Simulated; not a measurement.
Input:

Input:
```yaml
crystal:
  periodic: [false, false, false]
  atoms:
    - {symbol: Hf, position_ang: [-0.11430545, -0.02686156, -0.14475332]}
    - {symbol: O, position_ang: [1.66753911, 0.35492899, -0.30264684]}
    - {symbol: O, position_ang: [-0.63879008, -0.11317493, 1.60542674]}
basis:
  gaussian:
    orbitals: def2-TZVPD
hamiltonian:
  xc: {name: wB97X}
total_charge: -1
magnetization: {spin_polarized: true, initial_magnetization: 1}
```

Question: What final total energy does it print?

Answer: -198.59040 Eh (wB97X/def2-TZVPD). The basis has 123 functions.
